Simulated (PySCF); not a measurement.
Cm+ (curium, charge +1) across methods

[Rn] 5f7 7s2, high-spin 8S determinant. Computed with PySCF 2.14 in cc-pVDZ-X2C (9s8p6d4f1g, 100 functions), with the spin-free X2C one-electron Hamiltonian (Gaussian nucleus).

```json
{"method": "PBE0", "E (hartree)": "-31227.40", "mean ε 5f α (eV)": "-18.620", "mean ε 7s α (eV)": "-11.305", "mean ε 7s β (eV)": "-10.884", "Σ⟨r²⟩ (bohr²)": "80.09", "⟨S²⟩": "15.756"}
{"method": "r2SCAN", "E (hartree)": "-31227.24", "mean ε 5f α (eV)": "-16.838", "mean ε 7s α (eV)": "-10.793", "mean ε 7s β (eV)": "-10.229", "Σ⟨r²⟩ (bohr²)": "80.43", "⟨S²⟩": "15.759"}
{"method": "PBE", "E (hartree)": "-31228.29", "mean ε 5f α (eV)": "-16.360", "mean ε 7s α (eV)": "-10.758", "mean ε 7s β (eV)": "-10.293", "Σ⟨r²⟩ (bohr²)": "79.97", "⟨S²⟩": "15.755"}
{"method": "UHF", "E (hartree)": "-31218.76866", "mean ε 5f α (eV)": "-24.575", "mean ε 7s α (eV)": "-12.190", "mean ε 7s β (eV)": "-11.836", "Σ⟨r²⟩ (bohr²)": "81.49", "⟨S²⟩": "15.761"}
{"method": "LDA", "E (hartree)": "-31210.26", "mean ε 5f α (eV)": "-16.471", "mean ε 7s α (eV)": "-11.017", "mean ε 7s β (eV)": "-10.573", "Σ⟨r²⟩ (bohr²)": "79.70", "⟨S²⟩": "15.754"}
```

Spin-orbit coupling, which splits the p, d and f shells strongly at this Z, is absent.
